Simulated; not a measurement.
Values are calculated unless marked as measured or tabulated.
Effect of the nuclear size on the dubnium ion Db+, [Rn] 5f14 6d2 7s2. Level of theory: Dirac Kohn-Sham, LDA (Slater exchange, Perdew-Wang correlation), spin-unpolarised, spherical densities, finite nucleus; open shells fill j = l - 1/2 first; Fermi nuclear charge, rms radius 5.96 fm (a radial shooting solver on a logarithmic mesh with Libxc functionals). The rms radius is varied about that value; shifts are against it.

rms radius (fm)  total energy shift (eV)  density at nucleus (e/bohr^3)  1s1/2 shift (meV)  2s1/2 shift (meV)  6s1/2 shift (meV)  6p1/2 shift (meV)  7s1/2 shift (meV)  6d3/2 shift (meV)  7p1/2 (empty) shift (meV)
4.8573                              -454                      2.193e+07            -167000             -32800               -127              -5.78              -11.9               7.59                       2.15
5.6798                              -117                      1.941e+07             -43300              -8460              -32.8              -1.51              -3.06               1.96                      0.554
5.9599                                 0                      1.869e+07              0.000              0.000              0.000              0.000              0.000              0.000                      0.000
6.5201                               238                      1.742e+07              87900              17200               66.6               3.09               6.22              -3.98                      -1.12
6.8777                               393                      1.671e+07             145000              28300                110               5.12               10.2              -6.56                      -1.85

Slopes of the eigenvalues against <r^2> in GHz/fm^2, as finite differences over the two radii next to the reference (eigenvalue slopes, not the field-shift constants of lines): 1s1/2 3090000, 2s1/2 604000, 6s1/2 2340, 6p1/2 109, 7s1/2 219, 6d3/2 -140, 7p1/2 (empty) -39.5.

Run times: 5 timed runs behind this took 0.17 s of wall time each, on one thread (processor not recorded).
